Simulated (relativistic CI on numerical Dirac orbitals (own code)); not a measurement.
# Electric-dipole lines of Cm36+

Calculated at this level of theory: Dirac-Coulomb-Breit CI, orbitals from a KLI potential per configuration, model QED (radiative potential, 1s self-energy scaled to tabulated hydrogen-like ionisation energies), unscaled Slater integrals (own radial code, finite nucleus).

Configuration list (outside the closed core [Kr]): 4d¹⁰4f¹⁴, 4d¹⁰4f¹³5s, 4d¹⁰4f¹²5s², 4d¹⁰4f¹³5p, 4d¹⁰4f¹²5s5p, 4d¹⁰4f¹³5d, 4d¹⁰4f¹²5p², 4d¹⁰4f¹²5s5d, 4d⁹4f¹⁴5s, 4d⁹4f¹³5s², 4d¹⁰4f¹²5p5d, 4d¹⁰4f¹³5f, 4d⁹4f¹³5s5p, 4d⁹4f¹⁴5p, 4d¹⁰4f¹³6s, 4d¹⁰4f¹²5d². Levels of other configurations are missing.

```
λ vac (nm)                 Lower                    Upper   A (s⁻¹)        gf  Branching (%)
    3.1614   4d¹⁰4f¹³5s ¹F°3 [3]      4d⁹4f¹⁴5s ¹D2 [117]  3.60e+12  2.70e+00           95.1
    3.1659   4d¹⁰4f¹³5s ³F°4 [2]      4d⁹4f¹⁴5s ³D3 [115]  3.49e+12  3.67e+00           92.2
    5.5817    4d¹⁰4f¹³5p ³G4 [7]     4d¹⁰4f¹³5d ³G°4 [47]  7.09e+11  2.98e+00           56.1
    5.5869    4d¹⁰4f¹³5p ³D3 [6]     4d¹⁰4f¹³5d ³F°3 [45]  8.32e+11  2.73e+00           74.3
    5.6350    4d¹⁰4f¹³5p ³G3 [8]     4d¹⁰4f¹³5d ³H°4 [65]  1.23e+12  5.27e+00           96.1
    5.6430    4d¹⁰4f¹³5p ³G4 [7]     4d¹⁰4f¹³5d ³H°5 [41]  1.24e+12  6.49e+00           96.5
    5.6840    4d¹⁰4f¹³5p ³D3 [6]     4d¹⁰4f¹³5d ³P°2 [40]  1.13e+12  2.73e+00           96.4
    6.6390  4d¹⁰4f¹²5s² ¹I6 [26]  4d¹⁰4f¹²5s5p ¹I°6 [192]  1.02e+12  8.76e+00           99.9
    6.6901  4d¹⁰4f¹²5s² ³H5 [21]  4d¹⁰4f¹²5s5p ³H°5 [168]  8.49e+11  6.27e+00           92.1
    6.6913  4d¹⁰4f¹²5s² ³H6 [18]  4d¹⁰4f¹²5s5p ³H°6 [129]  9.39e+11  8.19e+00           99.9
    6.7063  4d¹⁰4f¹²5s² ³H4 [28]  4d¹⁰4f¹²5s5p ³H°4 [198]  9.29e+11  5.64e+00           99.4
    6.7275  4d¹⁰4f¹²5s² ³F4 [19]  4d¹⁰4f¹²5s5p ³G°5 [134]  6.07e+11  4.53e+00           87.9
    6.7449  4d¹⁰4f¹²5s² ³H4 [28]  4d¹⁰4f¹²5s5p ³I°5 [197]  9.25e+11  6.94e+00           98.8
    6.7525  4d¹⁰4f¹²5s² ³F4 [22]  4d¹⁰4f¹²5s5p ³G°5 [170]  8.08e+11  6.08e+00           90.1
    6.7621  4d¹⁰4f¹²5s² ³H5 [21]  4d¹⁰4f¹²5s5p ³I°6 [162]  9.01e+11  8.03e+00           99.9
    6.7666  4d¹⁰4f¹²5s² ¹I6 [26]  4d¹⁰4f¹²5s5p ¹K°7 [185]  8.90e+11  9.16e+00          100.0
    6.7777  4d¹⁰4f¹²5s² ³H6 [18]  4d¹⁰4f¹²5s5p ³I°7 [126]  8.06e+11  8.32e+00          100.0
    6.7961  4d¹⁰4f¹²5s² ³H6 [18]  4d¹⁰4f¹²5s5p ³G°5 [125]  6.98e+11  5.32e+00           84.8
    6.7976  4d¹⁰4f¹²5s² ¹I6 [26]  4d¹⁰4f¹²5s5p ¹H°5 [183]  7.85e+11  5.98e+00           96.8
    6.7995  4d¹⁰4f¹²5s² ³H5 [21]  4d¹⁰4f¹²5s5p ³G°4 [161]  7.33e+11  4.57e+00           88.0
    6.8519   4d¹⁰4f¹³5s ³F°4 [2]      4d¹⁰4f¹³5p ³F4 [13]  3.92e+11  2.48e+00           60.0
    6.8879   4d¹⁰4f¹³5s ¹F°3 [3]      4d¹⁰4f¹³5p ³F4 [13]  2.60e+11  1.66e+00           39.7
    6.9118   4d¹⁰4f¹³5s ³F°2 [4]      4d¹⁰4f¹³5p ³F2 [16]  5.01e+11  1.79e+00           79.1
    6.9524   4d¹⁰4f¹³5s ¹F°3 [3]      4d¹⁰4f¹³5p ¹F3 [12]  4.87e+11  2.47e+00           77.8
    6.9852   4d¹⁰4f¹³5s ³F°4 [2]      4d¹⁰4f¹³5p ³G5 [10]  6.25e+11  5.03e+00          100.0
    6.9872   4d¹⁰4f¹³5s ³F°3 [5]      4d¹⁰4f¹³5p ³G4 [15]  6.22e+11  4.10e+00           99.4
    7.0145   4d¹⁰4f¹³5s ¹F°3 [3]      4d¹⁰4f¹³5p ¹D2 [11]  5.89e+11  2.17e+00           99.2
    8.9411   4d¹⁰4f¹³5p ³G5 [10]     4d¹⁰4f¹³5d ³H°6 [73]  3.82e+11  5.95e+00           99.3
    8.9503   4d¹⁰4f¹³5p ³G4 [15]     4d¹⁰4f¹³5d ³H°5 [93]  4.35e+11  5.75e+00           99.7
    8.9511   4d¹⁰4f¹³5p ³F4 [13]     4d¹⁰4f¹³5d ³G°5 [82]  3.04e+11  4.02e+00           69.3
```

Terms are leading LS components. Brackets give the number of a level in order of energy, since labels repeat. The list gives strong lines, with weight on those to low levels, without lines whose two gauges differ by over a factor of 2.5, among the lowest 200 of 1948 levels, so that lines to higher ones, which can be the strongest, are missing. Levels whose partners in the same complex of configurations lie outside the list can be far off, and so can their lines. Rates are taken at the computed energies, electric ones in the length gauge.

At this charge energies of transitions that change n are usually good to better than 1 %, and those within a shell (Δn = 0) to a few per cent.

Task: From the table, what is the radiative lifetime of 4d¹⁰4f¹³5p ³F4?

Result: The listed rates from this level add up to about 6.52e+11 s⁻¹, 100 % of its decay; with all channels τ = 1.53e-12 s.

LS names give the leading component of a level, which can be under half, so a name can repeat, a term be missing and a line seem to break the LS rules.

Run time: the run behind this took 3.3 s on one thread (processor not recorded).
